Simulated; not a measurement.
Consider the ligand exchange at the Si–C bond: `FC[SiH]([SiH3])Cl` + NH₃ → `N[SiH]([SiH3])Cl` + fluoromethane.

Gas-phase electronic energies from the program, PBE0-D4/def2-TZVP geometries. CCSD(T)/CBS is the MP2 limit (def2-TZVPP, def2-QZVPP) plus CCSD(T) − MP2 in def2-TZVPP, frozen cores. This one scheme is used for every species. Functionals use def2-TZVPP. Each species was taken in one conformer, which may not be the lowest.

```
             level  ΔE (kcal/mol)
           PBE0-D4          -17.6
           ωB97X-V          -18.1
           ωB97M-V          -18.1
    MP2/def2-TZVPP          -19.2
SCS-MP2/def2-TZVPP          -19.4
   CCSD/def2-TZVPP          -18.7
CCSD(T)/def2-TZVPP          -18.3
     MP2/CBS(def2)          -19.3
```

Task: What does CCSD(T)/CBS give? (An estimate is asked.)

Result: Computed: -18.3 kcal/mol. The listed levels differ from it by 0.7, 0.2, 0.2, -0.9, -1.1, -0.4, 0.0, -1.0 kcal/mol.

Largest T1 diagnostic among the species: 0.011.

In def2-TZVPP, CCSD(T) changes the Hartree–Fock value by +3.0 kcal/mol (the triples alone add +0.4 kcal/mol) and MP2 changes it by +2.1 kcal/mol. From PBE to PBE0 (25 % exact exchange), in def2-TZVPP and without D4, ΔE moves by −1.1 kcal/mol.

CCSD(T)/CBS has its own doubt, a few kJ/mol and more with outer-core shells, so smaller differences from it don't rank the levels.

Wall times of runs on species here (4 to 11 atoms): PBE0-D4/def2-TZVPP single point (4 runs), 0.46 to 5.5 s each; wB97M-V/def2-TZVPP single point (4 runs), 1.9 to 20 s each; PBE0-D4/def2-TZVP relaxation (4 runs), 2.4 to 60 s each; CCSD(T)/def2-TZVPP single point (4 runs), 1.5 s to 2.7 min each. They ran on 2 to 4 threads of AMD EPYC 7R13 or AMD EPYC 9R45 (where recorded). Some hosts were shared, and the program was a development build.
